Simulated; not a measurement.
Level of theory: PBE0-D3(BJ)/def2-TZVP // B3LYP-D3(BJ)/def2-SVP run with an electronic-structure code. Gas-phase values, no solvent. One relaxed conformer stands for a flexible species; it need not be the lowest.  In the def2 sets, heavy atoms carry core potentials.

Reference species (SMILES): `[CH3][Sb]([OH])[OH]` (O–Sb–O–H torsion -90°, O–Sb–O–H torsion -51°) (neutral, multiplicity 1).

```
Property                                  Result
--------------------------------------  --------
HOMO–LUMO gap                            6.62 eV
HOMO                                    -7.36 eV
vertical ionisation energy (Delta-SCF)   9.42 eV
LUMO                                    -0.73 eV
```

After one change: the HOMO–LUMO gap falls by 0.41 eV; the HOMO rises by 0.28 eV; the vertical ionisation energy (Delta-SCF) decreases by 0.67 eV; the LUMO falls by 0.13 eV.

**Question.** Which change was made? The new species is one of these.
A. `[OH][Sb]([OH])[CH2]C(F)(F)F`
B. `C=CC[CH2][Sb]([OH])[OH]`
C. `C[CH2][Sb]([OH])[OH]`
D. `[OH][Sb]([OH])[C](F)(F)F` (H–O–Sb–O torsion 53°, O–Sb–O–H torsion 98°)

**Answer.** B, `C=CC[CH2][Sb]([OH])[OH]`
